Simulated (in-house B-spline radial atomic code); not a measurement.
Binding energies in No XLIV (No43+)

NIST's tabulated ground configuration is [Kr] 4d10 4f13; each binding energy is the energy of the ion with one electron taken from that subshell, relaxed, less that of the parent. Level of theory: Dirac-Hartree-Fock, average of configuration, Fermi nucleus of rms radius 5.89892 fm; calculated with a B-spline radial code for spherical atoms. Energies include first-order Breit, QED and recoil terms.

```
subshell  X-ray name  binding energy (eV)   -ε (eV)  relaxation (eV)
      1s           K               150899  152056.1             92.3
   2p3/2          L3                23518   23646.7             45.2
      3s          M1               9306.9    9362.4             20.0
   3p1/2          M2               8866.1    8923.2             21.8
   3p3/2          M3               7328.4    7364.1             17.7
   3d3/2          M4               6657.7    6692.5             21.3
   3d5/2          M5               6369.2    6399.0             20.0
      4s          N1               3641.5    3656.0              4.3
   4p1/2          N2               3435.7    3450.1              4.6
   4p3/2          N3               2993.9    3001.9              3.2
   4d3/2          N4               2673.6    2680.6              3.7
   4d5/2          N5               2594.2    2599.7              3.3
      4f        N6,7               2167.6    2172.5              4.1
```

Relaxation = -ε minus the binding energy without Breit, QED and recoil terms.

Emission lines follow as differences of binding energies, with λ = 12398.42 eV·Å / E:

| line | holes | energy (eV) | wavelength (Å) |
| --- | --- | --- | --- |
| K-L3 | 1s → 2p3/2 | 127381.3 | 0.097333 |
| K-M3 | 1s → 3p3/2 | 143570.9 | 0.086357 |
| L3-M5 | 2p3/2 → 3d5/2 | 17148.8 | 0.72299 |
| L3-M1 | 2p3/2 → 3s | 14211.1 | 0.87245 |

What screening constant σ does Moseley's law, E = (3/4)·13.6057 eV·(Z - σ)², need for K-L3?

σ = -9.73.

Moseley's non-relativistic formula needs a falling, then negative, screening constant for heavy elements, because relativity binds the 1s electron more strongly than the formula allows.

What does it cost to remove both a 3s and a 4d5/2 electron?

11990 eV, which is 89.18 eV more than the two single binding energies together.

What does it cost to remove both a 4s and a 4d5/2 electron?

6310.3 eV, which is 74.66 eV more than the two single binding energies together.

Timing: 21 timed runs behind this took 0.68 to 1 s of wall time each (median 0.71 s), on one thread (processor not recorded).
